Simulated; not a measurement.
Reaction (redistribution): `F[BH][GaH][F]` + `C[CH](F)[AlH2]` → `C[CH]([AlH2])BF` + `[F][GaH][F]`

Computed with an electronic-structure code on PBE0-D4/def2-TZVP structures; ΔE is electronic, products minus reactants. CCSD(T)/CBS adds triple-zeta CCSD(T) − MP2 to the extrapolated MP2 energy (def2 sets, frozen cores). For Ga outer-core shells are correlated without core-valence functions, which leaves a few kJ/mol of doubt a bond. Scalar relativity is left out up to krypton. One conformer a species, not always the lowest.

`F[BH][GaH][F]`:

Cartesian coordinates in Å:
```
F -0.503 -0.941 -1.837
B -0.518 -0.874 -0.518
Ga 0.295 0.825 0.452
F 1.949 0.552 1.016
H -1.004 -1.814 0.055
H -0.219 2.253 0.832
```

`C[CH](F)[AlH2]`:

Cartesian coordinates in Å:
```
C 0.891 -0.840 0.457
C -0.257 -0.407 -0.432
F 0.148 -0.532 -1.777
Al -0.913 1.445 -0.108
H 1.210 -1.858 0.215
H 1.759 -0.185 0.352
H 0.579 -0.825 1.506
H -1.081 -1.122 -0.301
H -0.713 2.579 -1.195
H -1.623 1.745 1.283
```

`C[CH]([AlH2])BF`:

Cartesian coordinates in Å:
```
C -1.198 -0.006 0.872
C -0.106 0.413 -0.111
Al 0.361 -1.036 -1.380
B 1.228 0.910 0.428
F 1.606 0.613 1.676
H -0.783 -0.632 1.664
H -2.007 -0.573 0.404
H -1.650 0.865 1.356
H -0.454 1.124 -0.882
H 1.298 -0.746 -2.625
H -0.324 -2.450 -1.168
H 2.027 1.518 -0.235
```

`[F][GaH][F]`:

Cartesian coordinates in Å:
```
F 0.485 1.135 1.146
Ga -0.060 -0.079 0.026
F 0.532 0.209 -1.585
H -0.957 -1.265 0.413
```

```tsv
species	HF/def2-TZVPP energy (Eh)
`F[BH][GaH][F]`	-2148.14534
`C[CH](F)[AlH2]`	-420.63511
`C[CH]([AlH2])BF`	-445.98888
`[F][GaH][F]`	-2122.88349
```

(1) Work out ΔE.

Largest T1 diagnostic among the species: 0.015.

Answers

(1) ΔE = (-445.98888) + (-2122.88349) − (-2148.14534) − (-420.63511) = -0.09192 Eh = -57.7 kcal/mol. CCSD(T)/CBS gives -59.4 kcal/mol.

From PBE to PBE0 (25 % exact exchange), in def2-TZVPP and without D4, ΔE moves by −1.9 kcal/mol. In def2-TZVPP, CCSD(T) changes the Hartree–Fock value by −2.8 kcal/mol (the triples alone add −0.5 kcal/mol) and MP2 changes it by −7.3 kcal/mol. The D4 term adds −1.0 kcal/mol with B3LYP and −0.6 kcal/mol with PBE0; it sums over pairs of atoms, weighted by their polarisabilities, and B3LYP, whose exchange is more repulsive, gets the larger term.

B3LYP here is the variant with VWN-RPA as its local correlation; programs differ in this.

Wall times of runs on species here (4 to 12 atoms): PBE0-D4/def2-TZVPP single point (4 runs), 0.65 to 3.3 s each; PBE0-D4/def2-TZVP relaxation (4 runs), 4.8 to 56 s each; CCSD(T)/def2-TZVPP single point (4 runs), 3.2 to 93 s each; PBE0-D4/def2-TZVP vibrational analysis (3 runs), 9 s to 2.4 min each. They ran on 2 to 4 threads of various AMD EPYC and Arm Neoverse processors. The hosts were shared, and the program was a development build.
